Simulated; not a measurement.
Reaction: CHNO (isocyanic acid, SMILES N=C=O) + H+ → CH2NO+ (SMILES [NH2+]=C=O)
Each species at its own B3LYP-D3(BJ)/def2-TZVP minimum, one conformer.

Property: proton affinity (enthalpy at 298 K, B3LYP-D3(BJ) rigid-rotor harmonic-oscillator terms), positive where energy is released, in kJ/mol. Radicals and triplets start from unrestricted determinants; spin-orbit coupling is neglected. CBS(X,Y): correlation extrapolated as X^-3, Hartree-Fock from the larger set (Q,5: extrapolated as (X+1)exp(-9√X)). A bracket is a step between two methods taken in the basis named. Functionals run without relativity, which enters their misses. 'core' is core correlation in cc-pwCVTZ, 'X2C' scalar relativity in cc-pVTZ-DK, both at CCSD(T).

CCSD(T)/CBS(cc-pVQZ,cc-pV5Z) + [CCSDT(Q) - CCSD(T)]/cc-pVTZ + core + X2C gives 721.4 kJ/mol.

Problem. What does PBE/def2-TZVPD give here, and how do the other levels compare?

Solution. PBE gives 710.9 kJ/mol, 10.5 kJ/mol below it. Differences of the others: r2SCAN/def2-TZVPD -7.1; PBE0/def2-TZVPD -0.8; wB97M-V/def2-TZVPD -7.5; CCSD(T)/CBS(cc-pVQZ,cc-pV5Z) + core + X2C 0.3 kJ/mol. Nearer than PBE: r2SCAN/def2-TZVPD, PBE0/def2-TZVPD, wB97M-V/def2-TZVPD, CCSD(T)/CBS(cc-pVQZ,cc-pV5Z) + core + X2C.
